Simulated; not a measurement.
Input (B3LYP-D3(BJ)/def2-TZVP):

Input:
```yaml
crystal:
  periodic: [false, false, false]
  atoms:
    - {symbol: Fe, position_ang: [0.02852668, 0.00687089, 0.51824175]}
    - {symbol: O, position_ang: [0.00488895, -0.01584581, 2.16755989]}
    - {symbol: H, position_ang: [0.38934443, -0.02298454, -1.30034090]}
    - {symbol: H, position_ang: [-0.40423879, 0.00149208, -1.29658778]}
basis:
  gaussian:
    orbitals: def2-TZVP
hamiltonian:
  xc: b3lyp
  dispersion: d3bj
total_charge: 1
magnetization: {spin_polarized: true, initial_magnetization: 5}
relax: {f_tol: 0.002, max_steps: 150}
```

End of the output:

```
reference -36458.68904453 eV, -1339.8321097996 hartree; 20, 15 occupied and 68, 73 virtual orbitals, 752 factors
relax step   5: F+E_penalty+E_count = -36458.76011087 eV  Δ(F+E_penalty+E_count) = -1.155e-4 eV  max|allowed force component| = 8.579e-4 eV/Å  Δτ_max = 0.0049 Å  (55 SCF iters, accepted)
integrals: 0.02 GiB planned
752 factors; their error is unknown
mean field: 0.31 GiB planned
mean field evaluation 96: about -36458.3120 eV, gradient 1.7e0 eV
mean field -36458.68884377 eV, -1339.8321024216 hartree, gradient 2.0e-5 eV, S^2 8.770736; 7 other end points of the search recorded, 0 dependent functions left out
the calculation of the forces begins
reference -36458.68904453 eV, -1339.8321097996 hartree; 20, 15 occupied and 68, 73 virtual orbitals, 752 factors
Total energy: -36458.76031164 eV, -1339.8347288173 hartree
Atom 0 at     0.007698    -0.007363     0.589167 Å, force     0.000023    -0.000479    -0.000621 eV/Å
Atom 1 at     0.016767    -0.008128     2.231558 Å, force    -0.000033     0.000261     0.000209 eV/Å
Atom 2 at     0.381994    -0.019070    -1.367994 Å, force     0.000858     0.000083     0.000111 eV/Å
Atom 3 at    -0.387938     0.004094    -1.363857 Å, force    -0.000848     0.000135     0.000302 eV/Å
Dipole moment:    -0.006429     0.000430    -1.165615 e Å
```
